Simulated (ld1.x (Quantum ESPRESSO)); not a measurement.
## Building the RRKJ potential for I (BLYP, scalar-relativistic).

The input file (ld1.x (Quantum ESPRESSO) 7.5):

```
&input
   title='I', zed=53., rel=1, dft='BLYP', iswitch=3,
   config='[Kr] 4d10 5s2 5p5',
   nld=3, rlderiv=1.60, eminld=-15.0, emaxld=5.0, deld=0.04
 /
 &inputp
   pseudotype=2, tm=.false., lloc=-2, rcloc=1.10,
   nlcc=.true., rcore=0.70,
   file_pseudopw='I.UPF', file_wfcaegen='ae.wfc', file_wfcncgen='nc.wfc', file_beta='beta', file_chi='chi'
 /
3
4S  1  0   2.00   0.00  0.95  0.95  0.0
4P  2  1   6.00   0.00  1.10  1.10  0.0
4D  3  2  10.00   0.00  1.45  1.45  0.0
 &test
   configts(1)='4s2 4p6 4d10 5s2 5p5'
 /
```

Command:

```bash
ld1.x < I.in > I.out
```

Output (shortened: banner, matrices, multipoles, cross overlaps and the repeated all-electron block are left out):

```
[... start of the log left out ...]
     s(3S/3S) =  1.000000  <r> =   0.3142  <r2> =    0.1128  r(max) =   0.2843
     s(3P/3P) =  1.000000  <r> =   0.3122  <r2> =    0.1130  r(max) =   0.2807
     s(4S/4S) =  1.000000  <r> =   0.7399  <r2> =    0.6185  r(max) =   0.6820
     s(4P/4P) =  1.000000  <r> =   0.7921  <r2> =    0.7150  r(max) =   0.7169
     s(3D/3D) =  1.000000  <r> =   0.2886  <r2> =    0.0986  r(max) =   0.2327
     s(4D/4D) =  1.000000  <r> =   0.9219  <r2> =    0.9959  r(max) =   0.7825
     s(5S/5S) =  1.000000  <r> =   1.9610  <r2> =    4.3657  r(max) =   1.6984
     s(5P/5P) =  1.000000  <r> =   2.4848  <r2> =    7.1668  r(max) =   2.0233

     ------------------------ End of All-electron run ------------------------

     --------------------- Generating NC pseudopotential ---------------------

      Generating local potential from pseudized AE potential:
      Matching radius rcloc =   1.1000
      Enforcing V''(0)=0 (lloc=-2)

      Local pseudo, rcloc= 1.110 Estimated cut-off energy=    25.63 Ry

      Computing core charge for nlcc:

       r > 0.71 : true rho core
       r < 0.71 : rho core = a sin(br)/r    a=   7.60  b=   3.95

      Integrated core pseudo-charge :   8.28

      Wfc   4S  rcut= 0.956  Estimated cut-off energy=      143.61 Ry
     l=   0 Node at 0.19295623
      This function has    1 nodes for 0 < r <    0.956

 %%%%%%%%%%%%%%%%%%%%%%%%%%%%%%%%%%%%%%%%%%%%%%%%%%%%%%%%%%%%%%%%%%%%%%%%%%%%%%
     Error in routine compute_phi (1):
     phi has nodes before r_c
 %%%%%%%%%%%%%%%%%%%%%%%%%%%%%%%%%%%%%%%%%%%%%%%%%%%%%%%%%%%%%%%%%%%%%%%%%%%%%%

     stopping ...
```

The run stopped because the RRKJ expansion in Bessel functions gave a pseudo-wave with a node inside its radius.

The run took about 0.14 s on one core of a shared server CPU.
